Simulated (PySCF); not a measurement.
# How good is the calculation?

Mapped SMILES: `[O:1]=[N+:2]([O-:3])[c:4]1[cH:5][cH:6][cH:7][cH:8][c:9]1[Cl:10]`. Each H is labelled by its parent atom.

What is known from experiment: δ 13C C9 127.3 ppm (measured; solution, CDCl3; Viesser, Ducati, Tormena, Autschbach, PCCP 2018 (ESI)).
δ 13C C9 124.8 ppm (measured; solution, DMSO-d6; Viesser, Ducati, Tormena, Autschbach, PCCP 2018 (ESI)).

Method: shieldings: GIAO B97-2/pcSseg-2, coordinates at the PBE0-D3(BJ)/def2-TZVP level, in PySCF 2.14 (no solvent, one averaged value for each set of equivalent atoms, non-relativistic, a single conformation).

Task: Set the calculated values beside the experiment.

Result: 
Reference values: measured (solution, CDCl3; Viesser, Ducati, Tormena, Autschbach, PCCP 2018 (ESI)).
```json
{"atoms": "C9", "quantity": "δ 13C", "reference": "127.3", "computed": "142.5", "computed, scaled": "130.9"}
```

Reference values: measured (solution, DMSO-d6; Viesser, Ducati, Tormena, Autschbach, PCCP 2018 (ESI)).
```json
{"atoms": "C9", "quantity": "δ 13C", "reference": "124.8", "computed": "142.5", "computed, scaled": "130.9"}
```

Computed shifts are σ(ref) − σ with the named reference compound (TMS for H and C) calculated as an isolated molecule at the same level. The measured values may be among those fitted. Scaled to experiment by linear calibration (H and C: mostly CDCl3 data, vs TMS): 13C (scatter 2.0 ppm rms, 2.1 ppm with the 1 outlier that the fit left out, with a fitted term for attached Cl). Occasional misses reach two or three times the rms, and more in compound classes unlike the fitted ones.

Task: How far are the unscaled 13C shifts from the references?

Result: Mean signed difference +16.45 ppm, mean absolute 16.45 ppm over 2 comparisons; the largest is +17.7 ppm at C9 (aromatic carbon bearing chlorine).

Carbons that carry Cl, above all several Cl atoms, come out too deshielded, partly because spin–orbit coupling is missing.

The B97-2/pcSseg-2 NMR shielding run behind this (14 atoms in its input) took 61 s (wall time) on 2 threads of AMD EPYC 7R13, with a peak memory of 2.8 GiB. The host was shared with other jobs, which can slow a run.
